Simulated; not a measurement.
C5H9BO4, SMILES `CC1=CC(C)=[O+][B-](O)(O)O1` from Hartree–Fock to CCSD(T)

```xyz
19

C    -2.070   -1.806   -0.033
C    -0.910   -0.877   -0.085
C    -0.775    0.191    0.792
C     0.420    0.900    0.786
C     0.734    1.939    1.802
O     1.334    0.677   -0.077
B     1.059   -0.120   -1.374
O     2.220   -0.781   -1.799
O     0.505    0.758   -2.319
O    -0.029   -1.142   -0.969
H    -2.730   -1.591    0.806
H    -1.710   -2.835    0.032
H    -2.631   -1.720   -0.968
H    -1.531    0.394    1.535
H     0.835    2.904    1.298
H    -0.036    2.009    2.568
H     1.698    1.716    2.265
H     2.584   -1.373   -1.142
H     1.032    0.757   -3.119
```

Total charge 0; spin multiplicity 1. Geometry: relaxed with PBE0-D4/def2-TZVP. It is one conformer, not always the lowest. Frozen core, restricted reference, the Gaussian-basis code of the program. CBS rows extrapolate triple and quadruple zeta; past MP2 they add the triple-zeta difference.

```tsv
basis	HF (Eh)	MP2 corr.
def2-SVP	-518.49428	-1.48116
def2-TZVPP	-519.10093	-1.85073
def2-QZVPP	-519.12413	-1.98554
```

Problem. Estimate the CCSD correlation energy and the (T) correction in each basis where they were run (hartree).

Solution. 
```tsv
basis	CCSD corr.	(T)
def2-SVP	-1.54239	-0.04934
def2-TZVPP	-1.88894	-0.08149
CBS(def2)	-2.12361	as TZ
```

Wall times of runs on this molecule (19 atoms): PBE0-D4/def2-SVP single point, 3.7 s on 5 threads; PBE0-D4/def2-TZVP relaxation, 55 s on one NVIDIA H100 GPU, with 5 threads. The processor was AMD EPYC 7R13. The hosts and some GPUs were shared with other jobs. The program was a development build.
